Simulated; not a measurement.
A nudged elastic band was laid between two geometries of CH4O + H3Sn (10 atoms, charge 0, multiplicity 2).

These are results of an electronic-structure code, UKS BLYP-D4/def2-SVP, not measurements.

```json
{
 "movable images": "5",
 "climbing image": "yes",
 "spring": "5.0 eV/Å²",
 "optimiser": "quadratic models (default)",
 "start path": "through a guess of the saddle point",
 "force threshold": "0.05 eV/Å",
 "iteration limit": "60",
 "end points": "relaxed"
}
```

Image 0:

```xyz
10
Properties=species:S:1:pos:R:3
H -0.992 0.423 -1.511
Sn 1.993 0.097 -0.352
O -0.812 -0.349 -0.938
C -1.590 -0.205 0.259
H 1.292 1.485 0.475
H 1.741 -1.277 0.706
H 3.742 0.392 -0.409
H -2.682 -0.193 0.044
H -1.324 0.712 0.834
H -1.368 -1.084 0.893
```

Image 6:

```xyz
10
Properties=species:S:1:pos:R:3
H -0.958 0.589 -1.434
Sn 1.894 0.637 0.148
O -0.675 -0.166 -0.880
C -1.682 -0.401 0.114
H 3.220 1.575 0.866
H 1.506 -0.631 1.297
H 2.522 -0.150 -1.286
H -2.643 -0.729 -0.343
H -1.874 0.490 0.754
H -1.308 -1.215 0.763
```

Which bonds break or form, and what moves?

No bond is made or broken.

Give the energies along the band, and the barrier.

The forces met the threshold. The highest image is number 3 of 0 to 6, 0.058 eV above the first end and 0.054 eV above the last; the last end lies 0.004 eV above the first. A vibrational analysis at the climbing image gives one clearly imaginary mode, 138i cm⁻¹: a first-order saddle point.

```tsv
image	path coordinate (Å)	energy (eV)
0	0.00	0.000
1	0.70	0.006
2	1.40	0.031
3	2.09	0.058
4	2.60	0.043
5	3.12	0.015
6	3.63	0.004
```

What is the geometry of the highest image?


```xyz
10
Properties=species:S:1:pos:R:3
H -1.061 0.701 -1.400
Sn 2.001 0.362 -0.124
O -0.817 -0.129 -0.942
C -1.721 -0.325 0.152
H 2.465 1.715 0.916
H 1.534 -0.930 0.968
H 3.465 -0.194 -0.940
H -2.761 -0.520 -0.196
H -1.738 0.534 0.861
H -1.367 -1.216 0.706
```

What are the harmonic wavenumbers there?

138i, 51, 62, 76, 115, 240, 380, 658, 667, 689, 1005, 1043, 1128, 1310, 1421, 1428, 1442, 1649, 1712, 1749, 2905, 2964, 3047, 3644 cm⁻¹.

Time of the run: 5.9 min on 2 threads of Arm Neoverse V1 (shared host), peak memory 0.15 GiB.
